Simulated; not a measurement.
Coulomb parameter of the 6d shell of the hassium ion Hs2+ in the model configuration [Rn] 5f14 6d5 7s1, as a second difference U = [E(n + 0.25) + E(n - 0.25) - 2 E(n)] / (0.25)^2 with all orbitals relaxed. "Bare": the charge of the atom changes with n. "Screened": the 7s shell takes up the change at fixed total charge, which measures U(6d,6d) + U(7s,7s) - 2 U(6d,7s). Method: scalar-relativistic Kohn-Sham, PBE, spin-unpolarised, spherical densities, finite nucleus; Fermi nuclear charge, rms radius 5.97 fm (estimated from 0.836 A^(1/3) + 0.57 fm); computed with a radial shooting solver on a logarithmic mesh with Libxc functionals.

case                      configuration  E - E(n) (eV)
start                 [Rn] 5f14 6d5 7s1          0.000
bare +0.25         [Rn] 5f14 6d5.25 7s1         -5.429
bare -0.25         [Rn] 5f14 6d4.75 7s1          6.087
screened +0.25  [Rn] 5f14 6d5.25 7s0.75          0.207
screened -0.25  [Rn] 5f14 6d4.75 7s1.25         -0.179

U(bare) = 10.527 eV, U(screened by 7s) = 0.451 eV, against the Slater integral F0(6d,6d) = 13.026 eV with frozen orbitals.

Cost: 5 timed runs behind this took 0.24 s of wall time each, on one thread (processor not recorded).
